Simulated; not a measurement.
Stretching the Al1–H2 bond in C2H5Al (SMILES C=[CH][AlH2]) (multiplicity 1 held, fragments rigid). Energies count from the point at 1.582 Å.
Geometry at that point (charge 0, multiplicity 1):
```tsv
atom	x (Å)	y (Å)	z (Å)
Al	-0.1364	0.1629	1.1626
H	-0.8151	1.5910	1.2176
H	0.1783	-0.6444	2.4857
C	0.2915	-0.5524	-0.5896
C	0.0180	0.1449	-1.6988
H	0.7594	-1.5259	-0.7301
H	0.2417	-0.2199	-2.6984
H	-0.4483	1.1257	-1.6579
```

R- and RO- levels are restricted; in cc, def2 and unpolarised 6-31G sets they are followed outwards from rest. Unrestricted levels (U-) break spin symmetry where that is lower. Curves can end on different states.

Frozen-core correlation.

The values were computed with an electronic-structure code.

Problem. One of these levels gives 3.263 eV for the energy at R = 5.063 Å. Name it.
A) R-r2SCAN/cc-pV(T+d)Z
B) R-HF/cc-pV(T+d)Z
C) U-wB97X-V/cc-pV(T+d)Z
D) R-CCSD(T)/cc-pV(T+d)Z

Solution. D, R-CCSD(T)/cc-pV(T+d)Z. The others give 6.590 (R-HF/cc-pV(T+d)Z), 4.992 (R-r2SCAN/cc-pV(T+d)Z), 3.903 (U-wB97X-V/cc-pV(T+d)Z). This far out, coupled cluster on a closed-shell reference breaks down (here T1 = 0.11) and the CCSD(T) curve typically turns over, so the 3.263 eV reflects a failure of the method and is not the bond's true energy.

Doubts at one or more of the structures used: a restricted determinant that unrestricted orbitals would lower (R-HF/cc-pV(T+d)Z, R-r2SCAN/cc-pV(T+d)Z, R-CCSD(T)/cc-pV(T+d)Z); a spin-contaminated determinant (U-wB97X-V/cc-pV(T+d)Z); other coupled-cluster roots lie near (R-CCSD(T)/cc-pV(T+d)Z); T1 above 0.05 (R-CCSD(T)/cc-pV(T+d)Z).
